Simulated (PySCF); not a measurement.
Point-charge models of InH2(OEt), `[H][In]([H])[O]CC` against its computed dipole.

Coordinates (PBE0-D3(BJ)/def2-SVP, Å) and charges (e) from the PBE0/pcSseg-1 (def2-TZVP on In) density (PySCF):

```
atom       x       y       z  Mulliken  ESP-fitted
 In1   1.096   1.621  -0.966   +0.5323     +0.8439
  H2   2.684   2.218  -1.208   -0.0847     -0.2210
  H3  -0.458   2.145  -1.480   -0.0734     -0.2464
  O4   1.241  -0.026   0.166   -0.6431     -0.6756
  C5   0.285  -0.910   0.649   +0.0850     +0.5615
  C6  -1.150  -0.600   0.270   -0.3732     -0.2930
  H7   0.530  -1.935   0.300   +0.0948     -0.0767
  H8   0.356  -0.952   1.756   +0.0948     -0.0773
  H9  -1.839  -1.349   0.691   +0.1220     +0.0407
 H10  -1.461   0.389   0.646   +0.1230     +0.0723
 H11  -1.285  -0.601  -0.825   +0.1226     +0.0716
```

Question: What dipole does each set of charges give (1 e·Å = 4.803 D), and what does the density give?

Answer: The full density gives (-1.14, 0.78, -0.66) D, 1.53 D in size; dipole vectors point from the negative to the positive end.

```
    scheme     μx    μy     μz  size (D)  share of the full size (%)  angle to the full dipole (°)
  Mulliken  -2.08  1.04  -0.95      2.51                         164                             8
ESP-fitted  -1.14  0.88  -0.73      1.62                         106                             3
```

Question: Which set comes closest?

Answer: Length of the difference vector: ESP-fitted 0.13 D, Mulliken 1.02 D. Closest: ESP-fitted. ESP charges are fitted to the potential around the molecule, whose slowest-falling term is the dipole's. The schemes that divide the density aren't constrained to reproduce the dipole.

Question: With the origin at the mean of the coordinates, (0.000, 0.000, 0.000) Å, which are the largest single terms, by size, of the ESP-fitted dipole along the direction of the full one?

Answer: O4 +3.28, C5 -2.57, H3 -2.45, In1 +1.70, C6 -0.62 D; all 11 atoms together +1.62 D. The single terms depend on the origin, their sum doesn't.

Question: Give the size of the full dipole in other units.

Answer: 1.53 D = 0.601 au = 0.318 e·Å = 5.10 × 10⁻³⁰ C·m.

Isolated species at its PBE0-D3(BJ)/def2-SVP geometry (one conformer only). Atoms past krypton carry effective core potentials; spin–orbit coupling is left out.

Run time: the PBE0/pcSseg-1 In:def2-TZVP NMR shielding run behind this (11 atoms in its input) took 12 s (wall time) on one thread (processor not recorded).
